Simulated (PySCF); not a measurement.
States of one metal complex from SC-NEVPT2 in the d shell, PySCF, above the ground state:

```tsv
2S+1	degeneracy	energy / cm⁻¹	f (electric dipole)
2	2	0	–
2	3	8506	1.0e-02
```

Question: Which of these complexes, all computed at model or optimised geometries, gave the data?
A. [Cu(NCH)4]2+ (d9, square planar)
B. NbI4 (d1, tetrahedral)
C. [Ti(CN)5]2- (d1, trigonal bipyramidal)
D. [Mo(NCH)4]3+ (d3, tetrahedral)

Answer: B. NbI4 (d1, tetrahedral) has 2E, then 2T2 at 8506 cm⁻¹ (NEVPT2). The others: [Ti(CN)5]2- (d1, trigonal bipyramidal) has 2A2, then 2B1 at 660, 2A1 at 4413 cm⁻¹ (NEVPT2); [Cu(NCH)4]2+ (d9, square planar) has 2A2, then 2A1 at 13238, 2A1 at 13314 cm⁻¹ (NEVPT2); [Mo(NCH)4]3+ (d3, tetrahedral) has 2E, then 4T1 at 4015, 2T1 at 12785 cm⁻¹ (NEVPT2).

The d shell alone is too small an active space for NbI4 (an active orbital has only 0.65 squared overlap with the free ion's shell): its levels, fitted parameters, g values and moments show what this model gives and aren't sound predictions.

The d shell alone is too small an active space for [Mo(NCH)4]3+ (an active orbital has only 0.69 squared overlap with the free ion's shell): its levels, fitted parameters, g values and moments show what this model gives and aren't sound predictions.

On NbI4: The geometry is a model, and the complex may not exist in this form. Charge-transfer states lie outside this active space and may come lower than some of these levels. The ground state is orbitally degenerate in this regular structure, which would distort (Jahn–Teller). NEVPT2 on the d shell alone tends to put d–d bands too high for such charged or covalently bound ions.

Run times: 4 timed runs behind this (inputs of 5 to 13 atoms) needed 12 to 92 s of wall time each, on one thread of Arm Neoverse V1 or Arm Neoverse V2. The hosts were shared with other jobs, which can slow a run.
